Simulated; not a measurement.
Basis sets compared for Mn(dme)(tfac)2 (C14H18F6MnO6). The state is a sextet with charge 0. Geometry PBE-D4/def2-SVP. The program on 2 threads of AMD EPYC 7R13 on a shared host and a share (18 GiB) of an NVIDIA H100 80GB HBM3; times are rough, and most runs start from earlier orbitals.

```csv
atom,x (Å),y (Å),z (Å)
Mn1,0.2403,-0.0712,0.4559
O2,1.6950,-0.7552,2.0795
C3,1.3300,-0.7510,3.4593
C4,2.3289,-1.9581,1.6188
C5,1.2764,-3.0072,1.2731
O6,0.3016,-2.4329,0.4023
C7,0.2424,-2.9799,-0.9190
H8,2.2412,-0.7421,4.0972
H9,0.7023,-1.6291,3.7284
H10,0.7299,0.1608,3.6257
H11,2.8880,-1.6657,0.7088
H12,3.0399,-2.3395,2.3855
H13,1.7648,-3.8900,0.8065
H14,0.7491,-3.3624,2.1868
H15,0.0073,-4.0662,-0.8789
H16,1.1902,-2.8081,-1.4712
H17,-0.5744,-2.4437,-1.4369
O18,0.3082,1.9467,-0.1446
C19,0.5994,2.3465,-1.3147
C20,-0.0525,3.6272,-1.7846
C21,1.4602,1.6402,-2.2133
C22,2.0153,0.3921,-1.9155
C23,2.9498,-0.2753,-2.9401
F24,4.1640,-0.5027,-2.3871
F25,3.1374,0.4555,-4.0599
F26,2.4503,-1.4807,-3.3190
O27,1.8492,-0.3146,-0.8638
H28,-0.1662,4.3259,-0.9339
H29,-1.0727,3.3735,-2.1449
H30,0.4952,4.1134,-2.6136
H31,1.6850,2.0888,-3.1885
O32,-1.1049,0.3720,1.9828
C33,-2.2434,0.9203,1.8094
C34,-2.8385,1.6229,3.0102
C35,-2.9626,0.9301,0.5806
C36,-2.5008,0.3369,-0.6064
C37,-3.3353,0.5217,-1.8897
F38,-2.7026,1.3941,-2.7195
F39,-4.5760,1.0097,-1.6613
F40,-3.4651,-0.6448,-2.5515
O41,-1.4270,-0.3158,-0.7967
H42,-2.2102,2.5051,3.2558
H43,-2.7990,0.9490,3.8897
H44,-3.8787,1.9598,2.8470
H45,-3.9310,1.4439,0.5511
```

Single mean-field runs in def2-SVP, def2-TZVP are fitted with def2-universal-jkfit.

Binding counts from free atoms (Mn sextet, O triplet, C triplet, H doublet, F doublet) in the same basis, without a counterpoise term.

```tsv
level	functions	energy (Eh)	HOMO (eV)	LUMO (eV)	binding per atom (eV)	wall time
PBE-D4/def2-SVP	485	-2742.6452	-3.83	-2.46	4.76	6.5 s
PBE0-D4/def2-SVP	485	-2742.7114	-5.92	-1.56	4.60	7.5 s
```

Q: Estimate the rows for PBE-D4/def2-TZVP (with forces), PBE0-D4/def2-TZVP (with forces).

A: 
```json
{"level": "PBE-D4/def2-TZVP (with forces)", "functions": "959", "energy (Eh)": "-2744.6230", "HOMO (eV)": "-4.01", "LUMO (eV)": "-2.73", "binding per atom (eV)": "4.65", "wall time": "13 s"}
{"level": "PBE0-D4/def2-TZVP (with forces)", "functions": "959", "energy (Eh)": "-2744.6750", "HOMO (eV)": "-6.01", "LUMO (eV)": "-1.75", "binding per atom (eV)": "4.51", "wall time": "17 s"}
```
